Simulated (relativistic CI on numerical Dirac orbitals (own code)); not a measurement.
# Forbidden transitions in Db104+

Calculated at this level of theory: Dirac equation for one electron, model QED (radiative potential, 1s self-energy scaled to tabulated hydrogen-like ionisation energies) (own radial code, finite nucleus).

Configurations in the expansion: 1s, 2s, 2p, 3s, 3p, 3d, 4s, 4p, 4d, 4f, 5s, 5p, 5d, 5f, 5g, 6s, 6p, 6d. Levels of other configurations are missing.

```csv
λ vac (nm),Lower,Upper,Type,A (s⁻¹),gf,Branching (%)
0.00700,1s 2S_1/2 [1],6d 2D_5/2 [30],E2,8.61e+13,3.79e-04,7.6
0.00700,1s 2S_1/2 [1],6d 2D_3/2 [28],E2,1.17e+14,3.44e-04,8.2
0.00701,1s 2S_1/2 [1],6s 2S_1/2 [27],M1,4.86e+13,7.16e-05,8.7
0.00707,1s 2S_1/2 [1],5d 2D_5/2 [22],E2,1.41e+14,6.34e-04,7.4
0.00708,1s 2S_1/2 [1],5d 2D_3/2 [19],E2,1.94e+14,5.82e-04,7.9
0.00710,1s 2S_1/2 [1],5s 2S_1/2 [18],M1,8.38e+13,1.27e-04,9.3
0.00721,1s 2S_1/2 [1],4d 2D_5/2 [15],E2,2.46e+14,1.15e-03,6.7
0.00723,1s 2S_1/2 [1],4d 2D_3/2 [12],E2,3.43e+14,1.08e-03,7.4
0.00727,1s 2S_1/2 [1],4s 2S_1/2 [11],M1,1.62e+14,2.56e-04,10.6
0.00754,1s 2S_1/2 [1],3d 2D_5/2 [9],E2,4.27e+14,2.18e-03,5.2
0.00757,1s 2S_1/2 [1],3d 2D_3/2 [7],E2,6.15e+14,2.11e-03,6.0
0.00769,1s 2S_1/2 [1],3s 2S_1/2 [6],M1,3.61e+14,6.40e-04,14.4
0.00927,1s 2S_1/2 [1],2s 2S_1/2 [3],M1,8.92e+14,2.30e-03,n/a
0.02972,2p 2P°_1/2 [2],5f 2F°_5/2 [21],E2,4.08e+13,3.24e-03,4.1
0.03240,2p 2P°_1/2 [2],4f 2F°_5/2 [14],E2,5.68e+13,5.36e-03,3.0
0.03769,2p 2P°_3/2 [4],5f 2F°_7/2 [24],E2,4.87e+13,8.29e-03,5.3
0.04202,2p 2P°_3/2 [4],4f 2F°_7/2 [16],E2,7.19e+13,1.52e-02,4.1
0.10799,3d 2D_3/2 [7],5g 2G_7/2 [23],E2,1.38e+13,1.93e-02,2.5
0.11363,3d 2D_5/2 [9],5g 2G_9/2 [25],E2,1.47e+13,2.84e-02,2.8
```

Terms are leading LS components. Brackets give the number of a level in order of energy, since labels repeat. The list gives strong lines, with weight on those to low levels. Levels whose partners in the same complex of configurations lie outside the list can be far off, and so can their lines. Rates are taken at the computed energies, electric ones in the length gauge.

Time and hardware: a run of the calculation behind this took 1.5 s of wall time on one thread (processor not recorded).
